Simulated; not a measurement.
Molecule: Zn2, charge 0, multiplicity 1. 
Geometry from a B3LYP-D3(BJ)/def2-TZVP optimisation:
SMILES: [Zn].[Zn]
```xyz
2

Zn     0.0000     0.0000    -1.7099
Zn     0.0000     0.0000     1.7099
```

Q: Give the harmonic wavenumbers at B3LYP-D3(BJ)/def2-TZVP (finite differences of forces, unscaled).

A: 44 cm⁻¹. Zero-point energy 0.1 kcal/mol.

Q: From these and the geometry, give the ideal-gas thermochemistry at 298.15 K and 1 atm (rigid rotor, harmonic oscillator).

A: Point group D∞h, rotational symmetry number 2. Rotational constants 1.322, 1.322 GHz. S(trans) 40.52, S(rot) 17.41, S(vib) 5.08, S(elec, spin only) 0.00, S 63.0 cal/(mol K). H(298) - H(0) 2.61 kcal/mol; G - E(el) -16.1 kcal/mol.
